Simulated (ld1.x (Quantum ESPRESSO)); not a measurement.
# Building the ultrasoft potential for Ho (PBE, scalar-relativistic).

ld1.x (Quantum ESPRESSO) 7.5 input, shortened:

```
&input
   title='Ho', zed=67., rel=1, dft='PBE', iswitch=3,
   config='[Xe] 4f11 5d0 6s2 6p0'
 /
 &inputp
   pseudotype=3, tm=.true., lloc=-1, rcloc=1.25,
   nlcc=.false.,
   which_augfun='PSQ', rmatch_augfun=0.75
 /
8
5S  1  0   2.00   0.00  1.65  2.30  0.0
6S  2  0   2.00   0.00  1.65  2.30  0.0
5P  2  1   6.00   0.00  2.00  2.20  0.0
6P  3  1   0.00   0.00  2.00  2.20  0.0
4D  3  2  10.00   0.00  1.00  1.10  0.0
5D  4  2   0.00   0.00  1.00  1.10  0.0
4F  4  3  11.00   0.00  0.80  0.90  0.0
4F  4  3   0.00   4.90  0.80  0.90  0.0
 &test
   configts(1)='4d10 4f11 5s2 5p6 5d0 6s2 6p0'
 /
```

All-electron outer shells of the reference configuration (PBE, scalar-relativistic, ld1.x):

| shell | level (eV) | outermost node (bohr) | outermost maximum (bohr) |
| --- | --- | --- | --- |
| 4s | -409.53 | 0.27 | 0.48 |
| 4p | -302.99 | 0.27 | 0.51 |
| 4d | -159.15 | 0.25 | 0.53 |
| 5s | -50.38 | 0.61 | 1.14 |
| 5p | -25.87 | 0.66 | 1.29 |
| 6s | -3.79 | 1.55 | 3.43 |
| 4f | -3.14 | – | 0.53 |
| 6p | -1.15 | 1.90 | 4.75 |
| 5d | -1.04 | 0.75 | 2.11 |

Question: Is a potential produced?

Answer: No. ld1.x (Quantum ESPRESSO) 7.5 stopped with "chargeps: negative rho": the spherical valence density built from the smooth waves and the augmentation charge turned negative at some radius.

Timing: the calculation behind this lasted 0.22 s of wall time on one thread (processor not recorded).
